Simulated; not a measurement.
All-electron atom: Tc4+ in [Ar] 3d10 4s1.75 4p6 4d3 4f0.25 (fractional occupations, a model configuration). Method: Dirac Kohn-Sham, PBE, spin-unpolarised, spherical densities, point nucleus; open shells fill j = l - 1/2 first; computed with a radial shooting solver on a logarithmic mesh with Libxc functionals.

X-ray form factor f0, the Fourier transform of the density (f0(0) = 39):

sin(theta)/lambda (1/angstrom),f0 (electrons)
0.05,38.565
0.1,37.357
0.15,35.597
0.2,33.519
0.25,31.323
0.3,29.166
0.4,25.340
0.5,22.342
0.6,20.024
0.8,16.454
1,13.453
1.25,10.355
1.5,8.172
2,5.961

Run time: the calculation behind this needed 0.14 s on one thread (processor not recorded).
